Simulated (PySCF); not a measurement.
## Computed vibrations of [Yb(NC)3(NH3)]−

[Yb(NC)3(NH3)]− (singlet). PySCF 2.14.0, RKS PBE0, Yb def2-SVP with ECP28, N def2-SVP, C def2-SVP, H def2-SVP; non-relativistic Hamiltonian with scalar-relativistic core potentials where named; density fitting; no spin-orbit coupling. Central differences of gradients.

```xyz
11

Yb    0.0928   -0.0928    0.0928
N     1.1115    1.7426    1.1115
C     1.4452    2.8221    1.4452
N    -1.7426   -1.1115    1.1115
C    -2.8221   -1.4452    1.4452
N     1.1115   -1.1115   -1.7426
C     1.4452   -1.4452   -2.8221
N    -1.3536    1.3536   -1.3536
H    -1.9562    1.9562   -0.7941
H    -0.7941    1.9562   -1.9562
H    -1.9562    0.7941   -1.9562
```

Run from Python with OMP_NUM_THREADS=4. Where DIIS fails, smearing, a level shift and second-order steps follow.
It took 3 min on 4 threads of Intel(R) Xeon(R) 6975P-C (Granite Rapids) (shared host).

What are the harmonic wavenumbers and infrared intensities?

Modes are labelled in C3v; negative numbers are unstable modes, those under 60 cm⁻¹ near the noise; a finer grid moves soft modes by up to 10 cm⁻¹.
```tsv
cm⁻¹	km/mol	symmetry
-137	–	a2
-37	–	e
-37	–	e
48	61.2	a1
58	22.1	e
58	22.1	e
95	1.0	e
95	1.0	e
107	8.2	a1
116	0.0	a2
148	0.0	e
148	0.0	e
266	2.6	a1
298	0.7	a1
306	96.0	e
306	96.0	e
444	54.7	e
444	54.7	e
1110	163.3	a1
1621	21.2	e
1621	21.2	e
2192	167.8	e
2192	167.8	e
2195	3.4	a1
3507	7.3	a1
3641	26.6	e
3641	26.6	e
```

Is this a minimum?

No: 3 unstable; the lowest moves the atoms so:
```
Yb   0.00  0.00  0.00
N    0.00  0.00  0.00
C   -0.01  0.00  0.01
N    0.00  0.00  0.00
C    0.00 -0.01 -0.01
N    0.00  0.00  0.00
C    0.01  0.01  0.00
N    0.00  0.00  0.00
H    0.41  0.41  0.00
H    0.00 -0.41 -0.41
H   -0.41  0.00  0.41
```
